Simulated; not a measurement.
Reactions of H$_{8}$OSi$_{2}$Sn (`O[SiH2][SnH2][SiH3]`).

Gas-phase electronic energies from the program, PBE0-D4/def2-TZVP geometries. CBS: MP2 limit from def2 TZ/QZ plus the TZ coupled-cluster correction, frozen cores. This one scheme is used for every species, atoms too. Functionals use def2-TZVPP. No spin–orbit coupling; open shells (•) take unrestricted orbitals. Spin–orbit coupling would lower the free atoms: a little for O, Si; strongly for Sn. def2 core potentials past Kr. For Br, Sn outer-core shells are correlated without core-valence functions, so the limit isn't a true one: a few kJ/mol of doubt a bond, and 10 to 20 or more in all where bonds break to atoms. Scalar relativity is left out up to krypton. One conformer a species, not always the lowest.

```
                                                                             reaction  HF/CBS(def2) (kcal/mol)  r2SCAN-D4 (kcal/mol)  PBE0-D4 (kcal/mol)
                            `O[SiH2][SnH2][SiH3]` + CH₄ → `[CH3][SnH2][SiH2]O` + SiH₄                     11.7                  14.7                15.4
`O[SiH2][SnH2][SiH3]` + `CO[SiH](Br)OC` → `CO[SiH](Br)O[SiH3]` + `[CH3][SnH2][SiH2]O`                    -39.6                 -34.8               -32.5
`O[SiH2][SnH2][SiH3]` + `CC([SiH3])BCl` → `[SiH3]C([SiH3])BCl` + `[CH3][SnH2][SiH2]O`                     -4.1                  -3.3                -2.2
  `O[SiH2][SnH2][SiH3]` + `C=C(C)[SiH3]` → `C=C([SiH3])[SiH3]` + `[CH3][SnH2][SiH2]O`                      2.9                   4.4                 5.5
            `O[SiH2][SnH2][SiH3]` + `CN[SiH2]F` → `[SiH3][SnH2][SiH3]` + `OCN[SiH2]F`                     32.2                  30.7                29.3
          `O[SiH2][SnH2][SiH3]` + `NC=C=C=O` → `[NH2][SnH2][SiH2]O` + `O=C=C=C[SiH3]`                     15.1                  16.2                17.3
                             `O[SiH2][SnH2][SiH3]` + HCl → `O[SiH2][SnH2][Cl]` + SiH₄                    -22.0                 -17.3               -15.3
                                `O[SiH2][SnH2][SiH3]` + H₂ → `[SiH3][SnH3]` + silanol                     -7.5                   1.8                 2.0
                                      `O[SiH2][SnH2][SiH3]` → 8 H• + O• + 2 Si• + Sn•                    611.8                 829.5               817.3
    `O[SiH2][SnH2][SiH3]` + `[SiH3][SiH2]S` → `O[SiH2]S[SiH2][SiH3]` + `[SiH3][SnH3]`                    -13.3                 -13.5               -12.7
```

Problem. Give the CCSD(T)/CBS values in the same order. (Estimate.)

Solution. Computed: 12.9, -37.5, -4.7, 2.6, 31.7, 9.9, -16.8, 1.4, 838.2, -12.7 kcal/mol.

Largest T1 diagnostic: 0.019, for `NC=C=C=O`.

Wall times of runs on species here (2 to 13 atoms): PBE0-D4/def2-TZVPP single point (23 runs), 0.05 to 8 s each on 2 to 4 threads, plus one NVIDIA H100 GPU for 2 of the runs; r2SCAN-D4/def2-TZVPP single point (23 runs), 0.2 to 13 s each on 2 to 4 threads, plus one NVIDIA H100 GPU for 2 of the runs; PBE0-D4/def2-TZVP relaxation (23 runs), 0.15 to 79 s each on 2 to 4 threads, plus one NVIDIA H100 GPU for 2 of the runs; CCSD(T)/def2-TZVPP single point (23 runs), 0.1 s to 16 min each on 2 to 4 threads, plus one NVIDIA H100 GPU for 3 of the runs; PBE0-D4/def2-TZVP vibrational analysis (13 runs), 0.15 s to 4.8 min each on 2 to 4 threads. They ran on various AMD EPYC, Arm Neoverse and Intel Xeon processors (where recorded). Some hosts and some GPUs were shared, and the program was a development build.
